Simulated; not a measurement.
C$_{2}$H$_{7}$GaO$_{2}$S, SMILES `C[O][Ga]([SH])[O]C` at its PBE0-D4/def2-TZVP geometry, where that method's forces vanish. Total charge 0; spin multiplicity 1.

```xyz
13

C     1.0519    0.1478   -2.2106
O     0.2852    0.4273   -1.0655
Ga    0.2403   -0.6327    0.3566
S     1.4195   -2.4671    0.4855
O    -0.8042   -0.1404    1.6963
C    -1.5725    1.0427    1.6531
H     0.4013   -0.1408   -3.0434
H     1.7828   -0.6577   -2.0607
H     1.6038    1.0463   -2.5042
H     0.9594   -2.7178    1.7238
H    -1.2627    1.7115    2.4628
H    -2.6291    0.7961    1.7998
H    -1.4758    1.5849    0.7063
```

Task: What forces (eV/Å) does ωB97M-V/def2-TZVPP give on these atoms in the Gaussian-basis code of the program? (An estimate is asked.)

Result: the program gave:
```
C1   0.178 -0.036 -0.306
O2  -0.142  0.071  0.181
Ga3  0.044 -0.073  0.013
S4  -0.043  0.005  0.078
O5   0.117 -0.187  0.017
C6  -0.205  0.288  0.024
H7   0.063  0.027  0.076
H8  -0.059  0.057  0.001
H9  -0.047 -0.088  0.021
H10  0.032  0.016 -0.083
H11 -0.032 -0.059 -0.076
H12  0.096  0.029 -0.014
H13  0.000 -0.051  0.069
```

Wall-clock times of runs on this molecule (13 atoms): PBE0-D4/def2-TZVPP single point, 2.7 s; wB97M-V/def2-TZVPP single point, 3.4 s; PBE0-D4/def2-TZVP relaxation, 92 s. They ran on one NVIDIA H100 GPU, with 2 threads of AMD EPYC 7R13. The hosts and some GPUs were shared, and the program was a development build.
